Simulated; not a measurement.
Coulomb parameter of the 3d shell of the manganese ion Mn2+ in the model configuration [Ar] 3d4 4p1, as a second difference U = [E(n + 0.5) + E(n - 0.5) - 2 E(n)] / (0.5)^2 with all orbitals relaxed. "Bare": the charge of the atom changes with n. "Screened": the 4p shell takes up the change at fixed total charge, which measures U(3d,3d) + U(4p,4p) - 2 U(3d,4p). Method: scalar-relativistic Kohn-Sham, PBE, spin-unpolarised, spherical densities, finite nucleus; Fermi nuclear charge, rms radius 3.7057 fm; computed with a radial shooting solver on a logarithmic mesh with Libxc functionals. Estimate both.

Answer. U(bare) = 16.695 eV, U(screened by 4p) = 5.196 eV, against the Slater integral F0(3d,3d) = 23.642 eV with frozen orbitals.

Run times: 5 timed runs behind this took 0.07 to 0.08 s of wall time each (median 0.07 s), on one thread (processor not recorded).
